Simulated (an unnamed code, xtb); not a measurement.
Species: ZrF3, net charge 1, singlet state. SMILES: [F][Zr+]([F])[F]

Atoms: Zr1, F2, F3, F4. Bonds: Zr1-F2, Zr1-F3, Zr1-F4.

Optimised bond lengths (Å) and angles (degrees) at several levels: GFN-FF with xtb; GFN1-xTB with xtb; GFN2-xTB with xtb; B3LYP-D3(BJ)/def2-TZVP with the unnamed code.

```tsv
coordinate	GFN-FF	GFN1-xTB	GFN2-xTB	B3LYP-D3(BJ)/def2-TZVP
Zr1-F2	1.990	1.790	1.835	[?]
F2-Zr1-F3	119.9	120.0	106.8	[?]
```

**Question.** Complete the blanks.

**Answer.** 
- Zr1-F2, B3LYP-D3(BJ)/def2-TZVP: 1.848
- F2-Zr1-F3, B3LYP-D3(BJ)/def2-TZVP: 110.0
